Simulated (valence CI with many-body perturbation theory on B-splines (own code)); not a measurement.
**Basis-set convergence for Bk82+**

Computed by configuration interaction combined with many-body perturbation theory (CI+MBPT): five valence electrons over a frozen Dirac-Fock core [Ne], a basis of 9 s, 9 p, 8 d, 6 f, 3 g, 1 h functions for each j, with the one-electron correlation potential Σ1 (screened to all orders), the two-electron term Σ2, the three-electron term Σ3, Breit, model QED; selected single and double excitations, second order for the rest, scaled by the run's own slope (own B-spline code, finite nucleus).

The last digits are not significant, and no measured levels were compared; by estimate large intervals hold to a few tenths of a per cent, small ones and those within an open d or f shell to about a per cent. Among the levels kept, up to 1200 cm⁻¹ of a level comes from second order outside the variational space, and about a tenth of that is noise between levels of different J, which matters for small intervals.

The reference run has the lowest level (3s^2 3p1/2^2 3p3/2) J=3/2 and an ionisation energy of 11547.6 eV. Its largest variational space holds 20000 state functions.

Levels are named by their leading jj configuration (3d3/2^4 stands for four electrons in 3d with j = 3/2), which in mixed levels can hold well under half, so a name can repeat and another be missing. Letters in brackets count levels of one name in rising energy.

Changed runs:
A. basis 6 s, 6 p, 5 d, 3 f, 1 g
B. basis 5 s, 5 p, 4 d, 2 f

Excitation energies of the reference run in cm⁻¹, and shifts in cm⁻¹:

| Level | Reference | A | B |
| --- | --- | --- | --- |
| (3s^2 3p1/2^2 3d3/2) J=3/2 | 2635200 | +272 | +702 |
| (3s^2 3p1/2^2 3d5/2) J=5/2 | 5078960 | +418 | +1083 |
| (3s^2 3p1/2 3p3/2^2) J=3/2 | 10813800 | -120 | -493 |
| (3s^2 3p1/2 3p3/2^2) J=5/2 | 10935200 | +57 | +73 |
| (3s^2 3p1/2 3p3/2^2) J=1/2 | 11116200 | +27 | +170 |
| (3s 3p1/2^2 3p3/2^2) J=5/2 | 13040300 | -186 | -604 |
| (3s^2 3p1/2 3p3/2 3d3/2) J=3/2 [a] | 13292900 | -56 | -351 |
| (3s 3p1/2^2 3p3/2^2) J=1/2 | 13375000 | -93 | -222 |
| (3s^2 3p1/2 3p3/2 3d3/2) J=5/2 [a] | 13401900 | +156 | +142 |
| (3s^2 3p1/2 3p3/2 3d3/2) J=1/2 [a] | 13455600 | +33 | -83 |
| (3s^2 3p1/2 3p3/2 3d3/2) J=3/2 [b] | 13475900 | +104 | +122 |
| (3s^2 3p1/2 3p3/2 3d3/2) J=7/2 | 13531900 | +403 | +1017 |
| Ionisation energy (eV) | 11547.6 | -0.038 | -0.16 |

Run times: 3 timed runs behind this took 15 to 29 s of wall time each, on one thread of Arm Neoverse V2. The hosts were shared with other jobs.
